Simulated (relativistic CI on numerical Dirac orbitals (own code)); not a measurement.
# One change at a time: Np⁴⁵⁺

Base calculation: Dirac-Coulomb-Breit CI, orbitals from a KLI potential per configuration, model QED, unscaled Slater integrals.

CI space (outside the closed core [Ar] 3d10): 4s2 4p6 4d10 4f2, 4s2 4p6 4d9 4f3, 4s2 4p6 4d10 4f 5s, 4s2 4p5 4d10 4f3, 4s2 4p6 4d10 4f 5p, 4s2 4p6 4d10 5s2, 4s 4p6 4d10 4f3, 4s2 4p6 4d10 4f 5d, 4s2 4p6 4d10 5s 5p, 4s2 4p6 4d9 4f2 5s, 4s2 4p6 4d10 5p2, 4s2 4p6 4d10 5s 5d, 4s2 4p6 4d9 4f 5s2, 4s2 4p6 4d10 4f 5f, 4s2 4p6 4d9 4f2 5p, 4p6 4d10 4f4. Levels of other configurations are missing.

Variants: (1) QED terms removed; (2) only the first 3 configurations. Shifts of the energy above 4s2 4p6 4d10 4f2 3H_4, in cm⁻¹, for the lowest level and the first level of each name with at least 55 % of one term (blank where a level changes its place among those of its configuration and J or its character, or is not in the variant):

| Level | Base | Δ(1) | Δ(2) |
| --- | --- | --- | --- |
| 4s2 4p6 4d10 4f2 3H_4 | 0 | 0 | 0 |
| 4s2 4p6 4d10 4f2 3F_2 | 36947 | -12 | +1777 |
| 4s2 4p6 4d10 4f2 3H_5 | 122650 | -431 | +27 |
| 4s2 4p6 4d10 4f2 3P_0 | 137108 | -39 | +3628 |
| 4s2 4p6 4d10 4f2 3F_3 | 144722 | -430 | +1158 |
| 4s2 4p6 4d10 4f2 3P_1 | 223371 | -427 | +3950 |
| 4s2 4p6 4d10 4f2 3F_4 | 274277 | -863 | +579 |
| 4s2 4p6 4d10 4f2 1S_0 | 442705 | -818 | +2520 |
| 4s2 4p6 4d9 4f3 5G°_2 | 2380501 | +920 | -1232 |
| 4s2 4p6 4d9 4f3 5D°_0 | 2466872 | +848 | -1684 |

At this charge energies of transitions that change n are usually good to better than 1 %, and those within a shell (Δn = 0) to a few per cent.

Ionisation energy from one configuration of each of the two ions, the ground ones as tabulated or assumed: base 2231.04 eV. The NIST ASD value (theoretical) is 2230 ± 110 eV.

LS names give the leading component of a level, which can be under half, so a name can repeat, a term be missing and a line seem to break the LS rules.

Cost: 3 timed runs behind this took 0.26 to 1.1 s of wall time each, on one thread (processor not recorded).
